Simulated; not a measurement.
U82+, 10 electrons, occupied as [Ne]. All-electron calculation, Dirac Kohn-Sham, exchange-only PBE, spin-unpolarised, spherical densities, finite nucleus; Fermi nuclear charge, rms radius 5.8571 fm. Program: a radial shooting solver on a logarithmic mesh with Libxc functionals.

Unscreened Slater integrals over Kohn-Sham orbitals (cm^-1). Large and small components are both included. Empty in this configuration: 3s1/2.

\begin{tabular}{lr}
integral & value \\ \hline
F0(2p3/2,2p3/2) & 3641200 \\
F2(2p3/2,2p3/2) & 1731200 \\
F0(2p3/2,2p1/2) & 3979500 \\
G2(2p3/2,2p1/2) & 1638000 \\
F0(2p3/2,2s1/2) & 3578900 \\
G1(2p3/2,2s1/2) & 2028300 \\
F0(2p3/2,1s1/2) & 4968100 \\
G1(2p3/2,1s1/2) & 798460 \\
F0(2p3/2,3s1/2) & 1891100 \\
G1(2p3/2,3s1/2) & 200470 \\
F0(2p1/2,2p1/2) & 4475100 \\
F0(2p1/2,2s1/2) & 3912300 \\
G1(2p1/2,2s1/2) & 1923800 \\
F0(2p1/2,1s1/2) & 6304100 \\
G1(2p1/2,1s1/2) & 996500 \\
F0(2p1/2,3s1/2) & 1966300 \\
G1(2p1/2,3s1/2) & 205680 \\
F0(2s1/2,2s1/2) & 3582100 \\
F0(2s1/2,1s1/2) & 5275700 \\
G0(2s1/2,1s1/2) & 704540 \\
F0(2s1/2,3s1/2) & 1893900 \\
G0(2s1/2,3s1/2) & 194420 \\
F0(1s1/2,1s1/2) & 1.5452e+07 \\
F0(1s1/2,3s1/2) & 2312000 \\
G0(1s1/2,3s1/2) & 171220 \\
F0(3s1/2,3s1/2) & 1457600 \\
\end{tabular}

The calculation behind this needed 0.04 s on one thread (processor not recorded).
